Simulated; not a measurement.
Species: No74+. Configuration: [Ar] 3d10. Method: Dirac Kohn-Sham, relativistic LDA (MacDonald-Vosko exchange, VWN5 correlation), spin-unpolarised, spherical densities, finite nucleus; Fermi nuclear charge, rms radius 5.9 fm (estimated from 0.836 A^(1/3) + 0.57 fm); computed with a radial shooting solver on a logarithmic mesh with Libxc functionals.

Radial electron density D(r) = 4 pi r^2 rho(r):

```
   r/bohr * D(r) (the largest magnitude, 192, reaches the edge; | marks zero)
 0.001298 |              *
 0.001611 |                  *
 0.001999 |                       *
 0.002481 |                            *
 0.003079 |                                 *
 0.003821 |                                       *
 0.004743 |                                           *
 0.005886 |                                              *
 0.007306 |                                               *
 0.009067 |                                             *
  0.01125 |                                           *
  0.01397 |                                        *
  0.01733 |                                        *
  0.02151 |                                           *
   0.0267 |                                                 *
  0.03314 |                                                      *
  0.04113 |                                                     *
  0.05104 |                                               *
  0.06335 |                                          *
  0.07862 |                                          *
  0.09758 |                                               *
   0.1211 |                                             *
   0.1503 |                               *
   0.1865 |              *
   0.2315 |   *
   0.2873 |*
   0.3566 *
   0.4426 *
```

D(r) has 3 maxima, at r = 0.00713, 0.0362, 0.104 bohr, and minima at 0.0160, 0.0686 bohr, inside which lie 2.16, 11.02 electrons.

Cost: the run behind this took 0.06 s of wall time on one thread (processor not recorded).
